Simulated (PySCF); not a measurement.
A GIAO shielding run with PySCF 2.14 (density fitting, non-relativistic, gas phase) on `O=S(=O)([O-])c1ccccn1`, [C₅H₄NO₃S]-:

```
{"job": {"kind": "nmr", "xc": "PBE0", "basis": "pcSseg-1"}, "charge": -1, "multiplicity": 1}
O      2.708278    -1.019238    -1.331862
S      2.418494    -0.315583    -0.088871
O      2.792949    -1.025988     1.127442
O      2.826851     1.089817    -0.099269
C      0.591433    -0.220293    -0.024518
C      0.018896     1.043290     0.002020
C     -1.358471     1.152716     0.051651
C     -2.110952    -0.014730     0.072957
C     -1.436872    -1.225163     0.044369
N     -0.118201    -1.331457    -0.003365
H      0.683916     1.891416    -0.017549
H     -1.844098     2.121339     0.073625
H     -3.191627     0.016890     0.110912
H     -1.981272    -2.163488     0.060291
```

Hardware: 1 thread of an Arm Neoverse V1, shared host. The job also computes population analyses, field gradients.

(1) How large is the calculation?

(2) How long does it take?

Results:

(1) 82 electrons, 197 basis functions and 1039 auxiliary functions.

(2) 35 s of wall time, with 16 SCF cycles and 5 response iterations. Times on a shared host scatter by some tens of per cent.
